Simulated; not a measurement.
Ideal-gas functions of FGeH$_{5}$Si (`F[SiH2][GeH3]`) at 800 K and 1 bar, from a frequency run at PBE0-D4/def2-TZVP.

Molar mass 124.73 g/mol, point group Cs (symmetry number 1), electronic degeneracy 1, moments of inertia 32.851, 231.351, 251.992 u Å². Harmonic wavenumbers (cm⁻¹, unscaled): 85, 154, 345, 349, 465, 582, 735, 779, 852, 873, 880, 906, 949, 2145, 2156, 2160, 2221, 2232.

Use S(trans) = R[1.5 ln M + 2.5 ln T − 1.1517]; rotational temperatures θ = 24.2544 K / I; S(rot) = R[ln(√π/σ · √(T³/θAθBθC)) + 1.5]; for each mode x = 1.438777 ν̃/T, S = R[x/(eˣ − 1) − ln(1 − e⁻ˣ)] and H = RT x/(eˣ − 1); 1 cm⁻¹ = 0.0119627 kJ/mol; R = 8.31446 J/(mol·K).

**Question.** By hand: the entropy, in J/(mol·K).

**Answer.** Translation 189.6. Rotation: θ = 0.7383, 0.1048, 0.0963 K, giving 121.0. Vibration, mode by mode: 23.94, 19.02, 12.41, 12.32, 10.04, 8.30, 6.57, 6.16, 5.53, 5.37, 5.31, 5.12, 4.81, 0.87, 0.86, 0.85, 0.78, 0.77, in all 129.0. Electronic 0.0. Sum 439.6 J/(mol·K).

**Question.** By hand: H − E and G − E in kJ/mol, counted from the electronic energy.

**Answer.** Zero-point energy ½ × 18868 × 0.0119627 = 112.9; thermal vibration 51.8; translation, rotation and pV give 4 RT = 26.6. H − E = 191.3 kJ/mol, and G − E = 191.3 − 800 × 439.6/1000 = -160.4 kJ/mol.

Vibration gives 29 % of the entropy, 23.9 J/(mol·K) of it from the mode under 150 cm⁻¹: soft modes count most, and the harmonic formula is weakest for them.

Wall-clock times of runs on this molecule (8 atoms): PBE0-D4/def2-TZVP relaxation, 15 s; PBE0-D4/def2-TZVP vibrational analysis, 70 s. They ran on 2 threads (processor not recorded). The program was a development build.
